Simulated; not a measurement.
All-electron atom: Am+ in [Rn] 5f7 7s1. All-electron calculation, scalar-relativistic Kohn-Sham, B86b exchange with PBE correlation, spin-unpolarised, spherical densities, point nucleus. Program: a radial shooting solver on a logarithmic mesh with Libxc functionals.

Normalised radial functions P(r) = r R(r), r in bohr:

r,7s
0.00102,0.0252
0.001674,0.0332
0.002728,0.0410
0.004479,0.0456
0.007297,0.0402
0.01198,0.0155
0.01952,-0.0295
0.03206,-0.0671
0.05222,-0.0291
0.08575,0.0798
0.1397,0.0385
0.2294,-0.1306
0.3737,0.0689
0.6137,0.1213
0.9997,-0.2731
1.642,-0.0072
2.674,0.5447
4.392,0.4838
7.154,0.1258
11.75,0.0061

7s: eigenvalue -9.060 eV, 6 radial nodes at r = 0.0145, 0.0600, 0.154, 0.337, 0.712, 1.65 bohr, <r> = 3.71 bohr, 90 % of the charge inside 5.37 bohr.

Run time: the run behind this needed 0.22 s (wall time) on one thread (processor not recorded).
